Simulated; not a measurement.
Program: an electronic-structure code.

input.yaml

```yaml
crystal:
  periodic: [false, false, false]
  atoms:
    - { symbol: O, position_ang: [-0.699066, -1.033927, 0.681698] }
    - { symbol: Si, position_ang: [0.309383, -0.066, -0.22235] }
    - { symbol: S, position_ang: [0.041894, 1.943687, 0.433527] }
    - { symbol: Cl, position_ang: [2.309958, -0.521959, 0.115837] }
    - { symbol: H, position_ang: [-0.735185, -1.9673, 0.432662] }
    - { symbol: H, position_ang: [0.072292, -0.26638, -1.673861] }
    - { symbol: H, position_ang: [-1.299285, 1.911889, 0.232487] }
basis:
  gaussian: { orbitals: cc-pVDZ }
hamiltonian:
  xc: cam_b3lyp
neb:
  order_check: false
  images: 5
  f_tol: 0.05
  max_iterations: 8
  max_displacement: 0.02
  optimiser: fire
  final_atoms:
    - { symbol: O, position_ang: [-0.76566046, -1.81809883, 0.76511826] }
    - { symbol: Si, position_ang: [-0.29818864, -1.18492245, -0.70976658] }
    - { symbol: S, position_ang: [-0.27447463, 1.79525584, 0.21194501] }
    - { symbol: Cl, position_ang: [1.85441566, -1.13669803, -0.4212986] }
    - { symbol: H, position_ang: [-0.08951621, -1.95937444, 1.44523716] }
    - { symbol: H, position_ang: [0.7635435, 2.04492755, -0.6195202] }
    - { symbol: H, position_ang: [-1.19012822, 2.25892036, -0.67171505] }
  initial_path:
    images:
      - { positions_ang: [[-0.699066, -1.033927, 0.681698], [0.309383, -0.066, -0.22235], [0.041894, 1.943687, 0.433527], [2.309958, -0.521959, 0.115837], [-0.735185, -1.9673, 0.432662], [0.072292, -0.26638, -1.673861], [-1.299285, 1.911889, 0.232487]] }
      - { positions_ang: [[-0.72262793, -1.03367468, 0.67511368], [0.29628099, -0.16680257, -0.27737399], [-0.00649811, 1.87220207, 0.22883789], [2.26439228, -0.62511088, 0.10235664], [-0.72090072, -1.9559587, 0.61125769], [0.19061456, 0.10933204, -1.61323223], [-1.30127008, 1.80002273, 0.27304032]] }
      - { positions_ang: [[-0.74618986, -1.03342236, 0.66852936], [0.28317898, -0.26760514, -0.33239798], [-0.05489021, 1.80071714, 0.02414879], [2.21882656, -0.72826277, 0.08887629], [-0.70661643, -1.9446174, 0.78985338], [0.30893712, 0.48504408, -1.55260346], [-1.30325515, 1.68815645, 0.31359363]] }
      - { positions_ang: [[-0.76975179, -1.03317004, 0.66194503], [0.27007697, -0.36840771, -0.38742197], [-0.10328232, 1.72923221, -0.18054032], [2.17326084, -0.83141465, 0.07539593], [-0.69233215, -1.93327609, 0.96844907], [0.42725968, 0.86075611, -1.4919747], [-1.30524023, 1.57629018, 0.35414695]] }
      - { positions_ang: [[-0.76838801, -1.29481297, 0.69633611], [0.0806551, -0.64057929, -0.49487017], [-0.16034642, 1.75124009, -0.04971187], [2.06697912, -0.93317577, -0.09016891], [-0.49139351, -1.94197554, 1.12737844], [0.53935429, 1.25547992, -1.20115653], [-1.26686956, 1.80383357, 0.01219295]] }
      - { positions_ang: [[-0.76702424, -1.5564559, 0.73072718], [-0.10876677, -0.91275087, -0.60231838], [-0.21741053, 1.77324796, 0.08111657], [1.96069739, -1.0349369, -0.25573376], [-0.29045486, -1.95067499, 1.2863078], [0.6514489, 1.65020373, -0.91033836], [-1.22849889, 2.03137697, -0.32976105]] }
      - { positions_ang: [[-0.76566046, -1.81809883, 0.76511826], [-0.29818864, -1.18492245, -0.70976658], [-0.27447463, 1.79525584, 0.21194501], [1.85441566, -1.13669803, -0.4212986], [-0.08951621, -1.95937444, 1.44523716], [0.7635435, 2.04492755, -0.6195202], [-1.19012822, 2.25892036, -0.67171505]] }
  n_images: 5
```

Command:

```bash
$ dft run input.yaml --threads 2 --pin off --max-ram 3072MiB --backend cpu --events-out ev --progress --plain --runs-dir out
```

Task: Does this input run?

Result: The input was rejected before any iteration.

```
Error: YAML parse error: error: line 39 column 3: unknown field `n_images`, expected one of images, spring, climbing, order_check, relax_end_points, f_tol, exx_force_gate, max_iterations, max_displacement, density_extrapolation, optimiser, initial_path, freeze_fraction, magnetization_jump, magnetization_bend, levels_near_fermi, parallel_images, constraints, final_atoms
  --> <input>:39:3
   |
37 |       - { positions_ang: [[-0.76702424, -1.5564559, 0.73072718], [-…
38 |       - { positions_ang: [[-0.76566046, -1.81809883, 0.76511826], […
39 |   n_images: 5
   |   ^ unknown field `n_images`, expected one of images, spring, climbing, order_check, relax_end_points, f_tol, exx_force_gate, max_iterations, max_displacement, density_extrapolation, optimiser, initial_path, freeze_fraction, magnetization_jump, magnetization_bend, levels_near_fermi, parallel_images, constraints, final_atoms
```

Time and hardware: the CAM-B3LYP/cc-pVDZ path search behind this (7 atoms in its input) lasted 0.02 s of wall time on 2 threads of AMD EPYC 9R45 (Zen 5). The host was shared, and the program was a development build.
